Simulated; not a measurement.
Question: These are the eigenvalues of the occupied orbitals of an atom or ion with whole-number occupations (eV). All-electron calculation, scalar-relativistic Kohn-Sham, PBEsol, spin-polarised, spherical densities, finite nucleus; Fermi nuclear charge, rms radius of each element as measured or else 0.836 A^(1/3) + 0.57 fm. Program: a radial shooting solver on a logarithmic mesh with Libxc functionals.

| orbital | eigenvalue |
|---|---|
| 1s up | -201770.2 |
| 1s down | -201770.2 |
| 2s up | -41454.50 |
| 2s down | -41454.50 |
| 2p up | -30734.36 |
| 2p down | -30734.36 |
| 3s up | -11165.04 |
| 3s down | -11165.04 |
| 3p up | -8313.032 |
| 3p down | -8313.028 |
| 3d up | -6645.486 |
| 3d down | -6645.483 |
| 4s up | -3222.908 |
| 4s down | -3222.903 |
| 4p up | -2300.951 |
| 4p down | -2300.946 |
| 4d up | -1667.250 |
| 4d down | -1667.245 |
| 4f up | -1087.764 |
| 4f down | -1087.759 |
| 5s up | -856.3527 |
| 5s down | -856.3441 |
| 5p up | -547.7750 |
| 5p down | -547.7667 |
| 5d up | -315.3449 |
| 5d down | -315.3339 |
| 6s up | -167.9828 |
| 6s down | -167.9602 |
| 5f up | -103.8773 |
| 5f down | -103.8623 |
| 6p up | -83.0495 |
| 6p down | -83.0318 |
| 6d up | -22.6708 |
| 6d down | -22.5237 |
| 7s up | -20.9444 |
| 7s down | -20.4670 |
| 7p up | -7.7660 |
| 6f up | -0.4619 |

Which element is it, and in what charge state? The configuration may be excited. Open shells, if any, are filled with parallel spins first.

Answer: Z = 114, flerovium, charge 0: Fl in [Rn] 5f14 6d10 7s2 7p1 6f1. The list shows which subshells hold electrons but not how many an open one holds; the 1s level, -7414.9 hartree, gives Z - s = 121.8 by -(Z - s)^2/2, which with screening and relativity narrows Z to a few neighbours, and the depths of the outer levels then fix element, charge and occupations together.

Time and hardware: the calculation behind this needed 0.6 s of wall time on one thread (processor not recorded).
